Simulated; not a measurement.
Results of a calculation; reference values are marked as such.
Problem. Po2+, configuration [Hg] 6p2. Level of theory: Dirac Kohn-Sham, PW91, spin-unpolarised, spherical densities, finite nucleus; open shells are shared between the two j in proportion to 2j + 1; Fermi nuclear charge, rms radius 5.5628 fm (a radial shooting solver on a logarithmic mesh with Libxc functionals).

Spin-orbit splittings of the eigenvalues, e(l+1/2) - e(l-1/2), with zeta = 2 splitting/(2l+1) and mean radii in bohr:

shell  occ.  splitting (eV)  zeta (eV)  <r> j=l-1/2  <r> j=l+1/2
2p        6            2457       1638      0.05291      0.06208
3p        6           551.9      368.0       0.1587       0.1754
3d       10           116.6      46.63       0.1521       0.1571
4p        6           137.0      91.30       0.3704       0.4052
4d       10           25.56      10.22       0.4079       0.4189
4f       14           5.980      1.709       0.4261       0.4321
5p        6           27.18      18.12       0.8591       0.9464
5d       10               ?          ?        1.147        1.186
6p        2           3.234      2.156        2.297        2.553

Estimate the 5d splitting.

Solution. 3.470 eV (zeta = 1.388 eV).

Run time: the run behind this needed 0.17 s of wall time on one thread of Arm Neoverse V2. The host was shared with other jobs.
